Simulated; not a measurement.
Polarisabilities and homonuclear dispersion coefficients (atomic units). All-electron calculation, scalar-relativistic Kohn-Sham, PBE, spin-unpolarised, spherical densities, finite nucleus; Fermi nuclear charge, rms radius of each element as measured or else 0.836 A^(1/3) + 0.57 fm. Program: a radial shooting solver on a logarithmic mesh with Libxc functionals. Response by self-consistent Sternheimer equations with the Hartree and adiabatic LDA kernel, the relativistic mass of each level held fixed and spin-orbit coupling left out. For heavy and open-shell atoms this level of theory can miss by tens of per cent. "Uncoupled" leaves out the induced potential. Quadrupole and octupole values are given only where no p, d or f shell is open.

\begin{tabular}{lrrrrr}
species & configuration & alpha1 (bohr^3) & alpha1, uncoupled & C6 & recommended alpha1 \\ \hline
B & [He] 2s2 2p1 & 25.39 & 36.87 & 124.9 & 20.5 +/- 0.1 \\
Sc & [Ar] 3d1 4s2 & 118.4 & 230.1 & 1462 & 97 +/- 10 \\
Ir & [Xe] 4f14 5d7 6s2 & 46.12 & 94.72 & 503.4 & 54 +/- 7 \\
Gd3+ & [Xe] 4f7 & 5.936 & 11.43 & 32.75 & - \\
Zr & [Kr] 4d2 5s2 & 114.5 & 237.5 & 1574 & 112 +/- 13 \\
Hs+ & [Rn] 5f14 6d5 7s2 & 28.60 & 56.92 & 309.5 & - \\
Zr+ & [Kr] 4d2 5s1 & 56.54 & 90.21 & 476.6 & - \\
Ni & [Ar] 3d8 4s2 & 45.58 & 81.95 & 361.7 & 49 +/- 3 \\
Mn & [Ar] 3d5 4s2 & 62.86 & 117.4 & 586.3 & 68 +/- 9 \\
Fm+ & [Rn] 5f12 7s1 & 48.01 & 79.31 & 413.1 & - \\
\end{tabular}

Recommended values: Schwerdtfeger and Nagle, table of static dipole polarisabilities (2023 update), measured or computed.

Beside tabulated values, note that spin-unpolarised runs miss the spin-polarisation part of the exchange energy of open shells.

Timing: 10 timed runs behind this needed 0.12 to 1.2 s of wall time each (median 0.53 s), on one thread (processor not recorded).
